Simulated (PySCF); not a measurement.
Compounds:
1. SMILES C/C(=C\C(=O)O)[SiH]([SiH3])[SiH3], C4H12O2Si3
2. `C#C[Si@@]([SiH3])(OC)O[SiH2]C`, C4H12O2Si3
3. SMILES O=CC1(F)CCOCC1, C6H9FO2
4. `FCOC1=COCCC1`, C6H9FO2
5. SMILES CC#C[Si@H](O[SiH3])O[SiH2]C, C4H12O2Si3
6. `InChI=1S/C7H9NSi/c1-4-5-7(6-8)9(2)3/h1,5,9H,2-3H3/b7-5-`

- shieldings: GIAO PBE0/pcSseg-1
- geometry from GFN2-xTB
- program: PySCF 2.14.0 with density-fitted response routines
- gas phase, relativity neglected, single conformer, one averaged value for each set of equivalent atoms

Referencing at the same level of theory: 1H (σref 31.72) and 13C (σref 186.93) vs TMS. Acid and N–H amide carbonyl carbons lie up to 10 ppm further downfield in solution (hydrogen bonding). Shifts are as computed. Against solution values, carbons near 30 ppm lie about +3 ppm off and those near 130 ppm about +5 ppm. Of 1309 compounds with measured shifts, 239 miss one by over three times the rms of a fit or turn the order of signals round; such compounds aren't used in these exercises. OH and NH positions are gas-phase values without hydrogen bonding to other molecules.

Question: Which show a 13C signal above 185 ppm?

Answer: 3 (216.5: aldehyde carbonyl carbon).

Question: Which show a 13C signal between 160 and 185 ppm?

Answer: 1 (176.1, 169.9: β carbon of a C=C–C=O unit, carboxylic acid carbon).

Question: Which show a 13C signal below 10 ppm?

Answer: 2 (0.6: methyl carbon bonded to Si); 5 (5.5, 1.0: propargylic methyl carbon, methyl carbon bonded to Si); 6 (-4.2: methyl carbon bonded to Si).

Question: Which give exactly 6 13C signals?

Answer: 4 (δ 145.5, 134.6, 103.5, 67.3, 28.0, 25.2); 6 (δ 146.1, 136.2, 124.4, 107.5, 86.2, -4.2).

Timing: 6 timed runs behind this (PBE0/pcSseg-1 NMR shielding; inputs of 18 to 21 atoms) took 41 s to 2.1 min of wall time each (median 1.7 min), on one thread of Arm Neoverse N1 or Arm Neoverse V2 (where recorded). Some hosts were shared with other jobs, which can slow a run.
